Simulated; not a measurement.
Molecule: C₄H₂FS (charge -1, singlet). It need not be the lowest isomer of its formula. Whether it binds its extra electron was not tested at this geometry. 
Geometry from a B3LYP-D3(BJ)/def2-TZVP optimisation:
```
C
C 1 1.3619
H 2 1.0790 1 127.70
F 1 1.3792 2 122.22 3 0.00
C 1 1.4200 2 115.96 3 -180.00
H 5 1.0870 1 120.75 2 180.00
C 5 1.3907 6 123.31 1 180.00
S 2 1.7447 3 126.39 1 -180.00
```
Charge -1, spin multiplicity 1.

Total electronic energies in hartree. Valence correlation only, unless marked. Spin-orbit coupling is left out. Non-relativistic. CBS marks a two-point X^-3 extrapolation of the correlation energy; Hartree-Fock from the larger set. The bracket is a focal-point correction in the basis named.

```csv
level,program,energy (Eh)
HF/cc-pVTZ,unnamed code,-649.63645
SVWN5/def2-TZVPD,unnamed code,-648.36878
PBE-D3(BJ)/def2-TZVPD,unnamed code + dftd3,-651.30108
BLYP/def2-TZVPD,unnamed code,-651.68000
revPBE/def2-TZVPD,unnamed code,-651.60284
B3LYP-D3(BJ)/def2-TZVPD,unnamed code + dftd3,-651.77559
PBE0/6-31G*,unnamed code,-651.17060
B2PLYP-D3(BJ)/def2-TZVPD,unnamed code + dftd3,-651.43776
B2PLYP/def2-TZVPD,unnamed code,-651.43107
MP2/cc-pV(D+d)Z,unnamed code,-650.38885
MP2/cc-pwCVTZ,unnamed code,-650.71947
RI-MP2/cc-pV(T+d)Z,unnamed code,-650.69814
RI-MP2/cc-pV(Q+d)Z,unnamed code,-650.80297
"RI-MP2/CBS(aug-cc-pV(T+d)Z,aug-cc-pV(Q+d)Z)",unnamed code,-650.8684
SCS-MP2/6-31G*,unnamed code,-650.27163
SCS-MP2/aug-cc-pV(D+d)Z,unnamed code,-650.43507
CCSD/STO-3G,unnamed code,-642.07049
CCSD/6-31G*,unnamed code,-650.33008
CCSD/cc-pV(D+d)Z,unnamed code,-650.41778
CCSD/cc-pV(Q+d)Z,unnamed code,-650.80700
CCSD(T)/STO-3G,unnamed code,-642.07988
"RI-MP2/CBS(aug-cc-pV(T+d)Z,aug-cc-pV(Q+d)Z)+[CCSD(T)-MP2]/aug-cc-pV(D+d)Z",unnamed code,-650.9360
"CCSD(T)/CBS(aug-cc-pV(T+d)Z,aug-cc-pV(Q+d)Z)",unnamed code,-650.9283
```

Totals of different functionals don't rank their quality; only differences between species are comparable.
